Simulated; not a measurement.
Reactions of `N[SiH2]CBS`.

Computed with an electronic-structure code on PBE0-D4/def2-TZVP structures; ΔE is electronic, products minus reactants. CCSD(T)/CBS is the MP2 limit (def2-TZVPP, def2-QZVPP) plus CCSD(T) − MP2 in def2-TZVPP, frozen cores. This one scheme is used for every species, atoms too. DFT in def2-TZVPP. No spin–orbit coupling; open shells (•) take unrestricted orbitals. Spin–orbit coupling would lower the free atoms: a little for B, C, S, Si. One conformer a species, not always the lowest.

| reaction | r2SCAN-D4 (kJ/mol) | HF/CBS(def2) (kJ/mol) | B2PLYP (kJ/mol) | CCSD(T)/CBS(def2) (kJ/mol) |
| --- | --- | --- | --- | --- |
| `N[SiH2]CBS` → `BN(C)[SiH2]S` | 8 | -11 | -2 | 0 |
| `N[SiH2]CBS` + H₂ → `BS` + `C[SiH2]N` | 8 | -31 | -6 | 4 |
| `N[SiH2]CBS` + H₂S → `N[SiH2]S` + `CBS` | -49 | -60 | -51 | -46 |
| `N[SiH2]CBS` + `FC[SiH2]CF` → `FC[SiH2]BS` + `N[SiH2]CCF` | 52 | 45 | 50 | 49 |
| `N[SiH2]CBS` → `CBS` + `N[SiH]` | 185 | 153 | 159 | 174 |
| `N[SiH2]CBS` → B• + C• + 8 H• + N• + S• + Si• | 4582 | 3387 | 4518 | 4563 |
| `N[SiH2]CBS` + `CCC` → `CC(C)BS` + `C[SiH2]N` | 30 | 24 | 26 | 26 |
| `N[SiH2]CBS` + H₂ → `[SiH3]CBS` + NH₃ | 36 | 17 | 29 | 33 |
| `N[SiH2]CBS` + `FC[SiH3]` → `[SiH3]CBS` + `N[SiH2]CF` | 5 | -1 | 3 | 4 |
| `N[SiH2]CBS` + `N[Si](O)(Cl)Cl` → `N[SiH2]O[Si](N)(Cl)Cl` + `CBS` | -113 | -142 | -119 | -115 |

Largest T1 diagnostic: 0.015, for `N[SiH]`.

Wall-clock times of runs on species here (2 to 14 atoms): PBE0-D4/def2-TZVPP single point (20 runs), 0.05 to 4.9 s each on 2 to 4 threads, plus one NVIDIA H100 GPU for one of the runs; PBE0-D4/def2-TZVP vibrational analysis (13 runs), 0.15 s to 3.7 min each on 2 to 4 threads. They ran on various AMD EPYC and Arm Neoverse processors (where recorded). Some hosts and some GPUs were shared, so the times are rough. The program was a development build.
